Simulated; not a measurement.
Values are calculated unless marked as measured or tabulated.
Fr V, configuration [Hg] 6p3 (the NIST ground configuration).

Code: a radial shooting solver on a logarithmic mesh with Libxc functionals. Model: non-relativistic Kohn-Sham, PBE, spin-polarised, spherical densities, point nucleus; open shells are filled with parallel spins first (spin-orbit coupling, left out, can overturn this in heavy ions); relativity is left out, which matters for an element this heavy.

Energy parts (eV):
part                       energy
total                  -611607.19
kinetic                 611478.14
electron-nucleus      -1449459.17
Hartree                 237177.17
exchange-correlation    -10803.34

Orbitals (lengths in bohr, moments of r in powers of bohr; r(max) is where P^2 peaks):
1s up: occ. 1; eigenvalue (eV) -89438.68; r(max) 0.01154; <r> 0.01739
1s down: occ. 1; eigenvalue (eV) -89438.59; r(max) 0.01154; <r> 0.01739
2s up: occ. 1; eigenvalue (eV) -15332.56; r(max) 0.06256; <r> 0.07294
2s down: occ. 1; eigenvalue (eV) -15332.52; r(max) 0.06256; <r> 0.07294
2p up: occ. 3; eigenvalue (eV) -14802.82; r(max) 0.04845; <r> 0.06155
2p down: occ. 3; eigenvalue (eV) -14802.74; r(max) 0.04845; <r> 0.06155
3s up: occ. 1; eigenvalue (eV) -3795.239; r(max) 0.1698; <r> 0.1825
3s down: occ. 1; eigenvalue (eV) -3795.187; r(max) 0.1698; <r> 0.1825
3p up: occ. 3; eigenvalue (eV) -3539.629; r(max) 0.1593; <r> 0.1733
3p down: occ. 3; eigenvalue (eV) -3539.564; r(max) 0.1593; <r> 0.1733
3d up: occ. 5; eigenvalue (eV) -3062.324; r(max) 0.1245; <r> 0.1506
3d down: occ. 5; eigenvalue (eV) -3062.261; r(max) 0.1245; <r> 0.1506
4s up: occ. 1; eigenvalue (eV) -934.9242; r(max) 0.3733; <r> 0.3940
4s down: occ. 1; eigenvalue (eV) -934.8246; r(max) 0.3734; <r> 0.3940
4p up: occ. 3; eigenvalue (eV) -819.7413; r(max) 0.3708; <r> 0.3948
4p down: occ. 3; eigenvalue (eV) -819.6337; r(max) 0.3708; <r> 0.3948
4d up: occ. 5; eigenvalue (eV) -605.9503; r(max) 0.3596; <r> 0.3944
4d down: occ. 5; eigenvalue (eV) -605.8367; r(max) 0.3596; <r> 0.3943
4f up: occ. 7; eigenvalue (eV) -312.6050; r(max) 0.3104; <r> 0.3896
4f down: occ. 7; eigenvalue (eV) -312.4864; r(max) 0.3104; <r> 0.3895
5s up: occ. 1; eigenvalue (eV) -216.3884; r(max) 0.7876; <r> 0.8390
5s down: occ. 1; eigenvalue (eV) -216.1054; r(max) 0.7879; <r> 0.8387
5p up: occ. 3; eigenvalue (eV) -174.4419; r(max) 0.8184; <r> 0.8841
5p down: occ. 3; eigenvalue (eV) -174.1389; r(max) 0.8187; <r> 0.8831
5d up: occ. 5; eigenvalue (eV) -103.0916; r(max) 0.9023; <r> 1.018
5d down: occ. 5; eigenvalue (eV) -102.6093; r(max) 0.9020; <r> 1.012
6s up: occ. 1; eigenvalue (eV) -59.1497; r(max) 1.736; <r> 1.867
6s down: occ. 1; eigenvalue (eV) -56.5247; r(max) 1.719; <r> 1.860
6p up: occ. 3; eigenvalue (eV) -47.5719; r(max) 1.903; <r> 2.063
6p down: occ. 0; eigenvalue (eV) -44.8581; r(max) 1.891; <r> 2.071

The highest occupied level is 6p up at -47.572 eV. Summed over all electrons, <r^2> = 46.71 bohr^2, which gives a Langevin (diamagnetic) susceptibility term of -37 x 10^-6 cm^3/mol. Virial ratio -V/T = 2.00021. The electron density at the nucleus is 4.744e+05 e/bohr^3. Spin moment in Bohr magnetons: 3.

Cost: the run behind this took 0.44 s (wall time) on one thread (processor not recorded).
